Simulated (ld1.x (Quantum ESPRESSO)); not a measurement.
# Cutoff test, americium, TM

ld1.x (Quantum ESPRESSO) 7.5 input, shortened:

```
&input
   title='Am', zed=95., rel=1, dft='BLYP', iswitch=3,
   config='[Rn] 5f7 6d0 7s0 7p0'
 /
 &inputp
   pseudotype=2, tm=.true., lloc=-1, rcloc=1.45,
   nlcc=.true., new_core_ps=.true., rcore=1.50
 /
4
6S  1  0   2.00   0.00  2.45  2.45  0.0
6P  2  1   6.00   0.00  3.00  3.00  0.0
6D  3  2   0.00   0.00  3.90  3.90  0.0
5F  4  3   7.00   0.00  1.75  1.75  0.0
 &test
   configts(1)='5f7 6s2 6p6 6d0 7s0 7p0'
 /
```

The pseudo-atom Hamiltonian at the reference potential is diagonalised in spherical Bessel functions j_l(qr) that vanish at 20 bohr, with q² up to the cutoff. All-electron valence levels (Ry): 6s -4.7308, 7s -1.1027, 6p -2.6694, 7p -0.7330, 6d -0.9711, 5f -1.1687.

Q: How do the lowest levels (Ry) of each channel move with the cutoff, and are there ghosts?

A:

```
cutoff (Ry)     s #1     s #2     s #3     p #1     p #2     p #3     d #1     f #1  Σ f·Δε (mRy)
          8  -4.7182  -1.2980  -0.5391  -2.6473  -0.7331  -0.3382  -0.9648  -0.3386        5969.6
         12  -4.7232  -1.5972  -0.7223  -2.6689  -0.7481  -0.3445  -0.9710  -0.3473        5768.8
         18  -4.7306  -3.3769  -1.0235  -2.6693  -0.7560  -0.3490  -0.9711  -0.3615        5652.0
         25  -5.2554  -4.7271  -1.0792  -2.6694  -0.7705  -0.3602  -0.9711  -0.3908        5453.4
         35  -7.0404  -4.7307  -1.1047  -2.6694  -0.8640  -0.5107  -0.9711  -0.5166        4565.3
         50  -7.8042  -4.7308  -1.1164  -2.6694  -1.2183  -0.6720  -0.9711  -0.8694        2095.7
         60  -7.8975  -4.7308  -1.1183  -2.6694  -1.3245  -0.6844  -0.9711  -1.0352         934.9
         80  -7.9397  -4.7308  -1.1193  -2.6694  -1.3820  -0.6895  -0.9711  -1.1571          81.8
        100  -7.9448  -4.7308  -1.1194  -2.6694  -1.3873  -0.6900  -0.9711  -1.1682           3.6
        120  -7.9453  -4.7308  -1.1194  -2.6694  -1.3878  -0.6900  -0.9711  -1.1686           0.8
        160  -7.9454  -4.7308  -1.1194  -2.6694  -1.3879  -0.6900  -0.9711  -1.1687           0.3
        400  -7.9454  -4.7308  -1.1194  -2.6694  -1.3879  -0.6900  -0.9711  -1.1687           0.0
```

Result: ghost states, extra bound levels that the all-electron valence spectrum of the same l lacks: s at -108.1 eV, p at -18.9 eV (a true bound ghost makes a file unfit for plane-wave use); 10 mRy is reached at 100 Ry and 1 mRy at 120 Ry.

5 of 7 tests not solved or not reliable.

Run time: the run behind this took 4.8 s of wall time on one thread (processor not recorded).
